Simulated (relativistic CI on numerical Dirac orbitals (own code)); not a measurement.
Sensitivity of the levels of Cn LXXXVIII to α and to the nuclear radius

Computed by Dirac-Coulomb-Breit CI, separate exchange-only KLI orbitals for each configuration, derivatives by finite differences, unscaled Slater integrals, QED left out (own radial code, finite nucleus).

Configurations in the expansion (outside the closed core [Ne]): 3s²3p⁶3d⁷, 3s²3p⁵3d⁸, 3s²3p⁴3d⁹, 3s3p⁶3d⁸, 3p⁶3d⁹, 3s²3p⁶3d⁶4s, 3s3p⁵3d⁹, 3s²3p⁶3d⁶4p. Levels of other configurations are missing.

With x = (α/α₀)² − 1 an excitation energy changes as ω = ω₀ + qx; K = 2q/ω₀ is the relative enhancement. Terms are leading LS components, so labels can repeat. The field-shift factor is F = δν/δ⟨r²⟩ for the transition from the lowest level.

Lowest level 3s²3p⁶3d⁷ ⁴F9/2.

| Level | ω₀ (cm⁻¹) | q (cm⁻¹) | K | F (GHz/fm²) |
| --- | --- | --- | --- | --- |
| 3s²3p⁶3d⁷ ²P3/2 | 198458 | 41200 | 0.415 | 5.17 |
| 3s²3p⁶3d⁷ ²D5/2 | 316256 | 53350 | 0.337 | 22.2 |
| 3s²3p⁶3d⁷ ⁴F7/2 | 3883994 | 4.125e+06 | 2.12 | 1120 |
| 3s²3p⁶3d⁷ ⁴F9/2 | 3947837 | 4.091e+06 | 2.07 | 1120 |
| 3s²3p⁶3d⁷ ⁴P3/2 | 4036785 | 4.152e+06 | 2.06 | 1120 |
| 3s²3p⁶3d⁷ ²H11/2 | 4049755 | 4.066e+06 | 2.01 | 1120 |
| 3s²3p⁶3d⁷ ⁴P5/2 | 4069649 | 4.146e+06 | 2.04 | 1120 |
| 3s²3p⁶3d⁷ ²P1/2 | 4074592 | 4.142e+06 | 2.03 | 1110 |
| 3s²3p⁶3d⁷ ²F7/2 | 4186135 | 4.116e+06 | 1.97 | 1130 |
| 3s²3p⁶3d⁷ ²F5/2 | 4237056 | 4.131e+06 | 1.95 | 1130 |
| 3s²3p⁶3d⁷ ²D3/2 | 4517267 | 4.165e+06 | 1.84 | 1150 |
| 3s²3p⁶3d⁷ ⁴F5/2 | 7854841 | 8.252e+06 | 2.1 | 2230 |
| 3s²3p⁶3d⁷ ⁴P3/2 | 7927286 | 8.267e+06 | 2.09 | 2230 |

At this charge energies of transitions that change n are usually good to better than 1 %, and those within a shell (Δn = 0) to a few per cent.
